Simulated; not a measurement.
A set of 12 reactions (ligand exchange), with CCSD(T)/CBS values in kJ/mol:

```json
{"reaction": "`C=C[CH2][Al]([F])[Cl]` + H–F → `C=C[CH2][Al]([F])[F]` + HCl", "ΔE": "-18.8"}
{"reaction": "`C=[C](Br)[AlH][CH3]` + `FCS` → `[CH3][AlH][S]CF` + `C=CBr`", "ΔE": "-96.1"}
{"reaction": "`C[N]([GeH3])[InH2]` + `N[SiH2]S` → `N[SiH2][S][GeH3]` + `C[NH][InH2]`", "ΔE": "-39.5"}
{"reaction": "`F[Si](F)(F)S` + HI → `F[Si](F)(F)I` + H₂S", "ΔE": "-16.0"}
{"reaction": "`[F][Zn][Br]` + HCl → `[F][Zn][Cl]` + HBr", "ΔE": "18.1"}
{"reaction": "`CCB(F)F` + HCl → `FB(F)Cl` + `CC`", "ΔE": "-65.2"}
{"reaction": "`BrB1C=C1` + H–F → `FB1C=C1` + HBr", "ΔE": "-29.9"}
{"reaction": "`B[CH2][Ga]([CH3])[F]` + H₂S → `[CH3][Ga]([F])[SH]` + `BC`", "ΔE": "-64.7"}
{"reaction": "`C[O][AlH][CH2]Cl` + H₂Se → `Cl[CH2][AlH][SeH]` + CH₃OH", "ΔE": "13.3"}
{"reaction": "`BSB` + `N#CO` → `BOC#N` + `BS`", "ΔE": "-58.0"}
{"reaction": "`[F][Zn][Br]` + NH₃ → `[NH2][Zn][Br]` + H–F", "ΔE": "51.1"}
{"reaction": "`F[Si](F)(F)S` + `O[Si](Cl)(Cl)Cl` → `F[Si](F)(F)O[Si](Cl)(Cl)Cl` + H₂S", "ΔE": "-71.2"}
```

Calculated with an electronic-structure code (gas phase, PBE0-D4/def2-TZVP geometries, no zero-point term in ΔE). CCSD(T)/CBS adds triple-zeta CCSD(T) − MP2 to the extrapolated MP2 energy (def2 sets, frozen cores). This one scheme is used for every species. DFT in def2-TZVPP. B3LYP here is the variant with VWN-RPA as its local correlation; programs differ in this. Elements past krypton have def2 core potentials. For Br, Ga, Ge, I, In, Se outer-core shells are correlated without core-valence functions, which leaves a few kJ/mol of doubt a bond. Scalar relativity is left out up to krypton. Each species was taken in one conformer, which may not be the lowest. Close contacts that the SMILES don't draw, and that count in the energies: Cl···Al 2.55 Å in `C[O][AlH][CH2]Cl`.

Q: Give the mean, mean absolute and largest difference (level minus CCSD(T)/CBS, kJ/mol) for: r2SCAN-D4, B3LYP-D4, ωB97M-V, B2PLYP, PBE, r2SCAN, PBE0, MP2/def2-TZVPP, SCS-MP2/def2-TZVPP, CCSD/def2-TZVPP, MP2/def2-QZVPP, SCS-MP2/def2-QZVPP, HF/CBS(def2), MP2/CBS(def2). (Best estimate.)

A: the program gave:
```tsv
level	mean	mean absolute	largest
r2SCAN-D4	-1.6	5.0	-11.0
B3LYP-D4	-2.4	4.8	-13.5
ωB97M-V	-0.9	3.6	-11.3
B2PLYP	-2.2	4.7	-11.5
PBE	-0.8	6.2	24.9
r2SCAN	-1.7	5.5	-11.7
PBE0	-1.4	5.6	15.7
MP2/def2-TZVPP	-0.2	3.0	-11.4
SCS-MP2/def2-TZVPP	-0.9	3.3	7.7
CCSD/def2-TZVPP	-1.1	3.5	-7.1
MP2/def2-QZVPP	0.0	2.6	8.0
SCS-MP2/def2-QZVPP	-0.8	2.2	4.7
HF/CBS(def2)	-5.6	12.1	25.7
MP2/CBS(def2)	0.2	3.7	10.1
```

The largest T1 diagnostic in the set is 0.016, for `C[NH][InH2]` (customary mark 0.02).

CCSD(T)/CBS is a level of theory with its own doubt, and the functionals carry their triple-zeta basis error, so these figures describe this set and don't rank the functionals.

Wall-clock times of runs on species here (2 to 12 atoms): PBE0-D4/def2-TZVPP single point (39 runs), 0.15 to 11 s each on 2 to 4 threads, plus one NVIDIA H100 GPU for 2 of the runs; B97M-V/def2-TZVPP single point (34 runs), 0.45 to 20 s each on 2 to 4 threads, plus one NVIDIA H100 GPU for 2 of the runs; MP2/def2-QZVPP single point (23 runs), 4.9 to 70 s each on 2 to 4 threads, plus one NVIDIA H100 GPU for 2 of the runs; PBE0-D4/def2-TZVP vibrational analysis (34 runs), 1.2 s to 6.4 min each on 2 to 4 threads, plus one NVIDIA H100 GPU for 2 of the runs. They ran on various AMD EPYC and Arm Neoverse processors (where recorded). Some hosts and some GPUs were shared, so the times are rough. The program was a development build.
